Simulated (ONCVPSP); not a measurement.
What one change does to a pseudopotential (curium, ONCV)

curium, optimised norm-conserving Vanderbilt (ONCV), made with ONCVPSP 4.0.1 (PBE, scalar-relativistic). Core [Xe] 4f14 5d10, reference 5f7 6s2 6p6 6d1 7s1.5 7p0.5. Waves: 6s+7s: rc 2.55 bohr, ncon 4, nbas 8, qcut 3.7 1/bohr, 3 projectors, debl 0.8 Ha; 6p+7p: rc 2.40 bohr, ncon 4, nbas 9, qcut 5.1 1/bohr, 3 projectors, debl 0.4 Ha; 6d: rc 4.00 bohr, ncon 4, nbas 8, qcut 4.4 1/bohr, 2 projectors, debl 2.2 Ha; 5f: rc 1.10 bohr, ncon 4, nbas 9, qcut 9 1/bohr, 1 projector. Local part: polynomial inside 1.05 bohr (lpopt 4, dvloc0 3 Ha). Core correction: Teter function, fcfact 2, rcfact 1.75.

Change: local potential polynomial inside 1.05 bohr (lpopt 4, dvloc0 9 Ha).

Cutoffs: the cutoffs (Ha) at which the residual kinetic energy of the hardest occupied pseudo-wave falls to 1 and 0.1 mHa per electron; they do not see the model core or the augmentation charge, which bear on the density cutoff. Errors are all-electron minus pseudo energies relative to the spin-unpolarised reference configuration.

**Question.** Predict the effect on cutoff, ghosts and configuration errors.

**Answer.** The potential gets neither clearly harder nor softer (269 Ha and 306 Ha → 269 Ha and 306 Ha); the lowest positive-energy flag moves from s at 10.0 eV to s at 80.4 eV; the errors of the 4 common tests hardly move; the range in which the s phases agree narrows (upper end 4.1 → 2.8); neither file shows a bound ghost.

```csv
quantity,base,changed
"cutoff, loose",269 Ha,269 Ha
"cutoff, tight",306 Ha,306 Ha
bound ghosts,none,none
GHOST(+) flags under 300 eV,"s at 10.0 eV, p at 128.3 eV","s at 80.4 eV, p at 196.7 eV, d at 298.7 eV"
"error for 5f7 6s2 6p6 6d1 7s2 7p0, meV [ΔE -1.74 eV]",+0.3,+0.3
"error for 5f7 6s2 6p6 6d1 7s1 7p0, meV [ΔE 5.40 eV]",-4.1,-4.1
"error for 5f7 6s2 6p6 6d1 7s0 7p0, meV [ΔE 18.23 eV]",-24,-25
"error for 5f8 6s2 6p6 6d1 7s0 7p0, meV [ΔE 3.84 eV]",-30,-30
s: phases at 2.59 bohr within 0.05 rad from the reference energy up to (Ha; the scan ends near 5),4.1,2.8
p: phases at 2.43 bohr within 0.05 rad from the reference energy up to (Ha; the scan ends near 5),4.7,to the end of the scan
d: phases at 4.06 bohr within 0.05 rad from the reference energy up to (Ha; the scan ends near 5),4.4,4.4
f: phases at 1.12 bohr within 0.05 rad from the reference energy up to (Ha; the scan ends near 5),to the end of the scan,to the end of the scan
"rms error of d²Exc/dni dnj with the model core, mHa",1.74,1.74
```

Two timed runs behind this needed 9.7 s of wall time each, on one thread (processor not recorded).
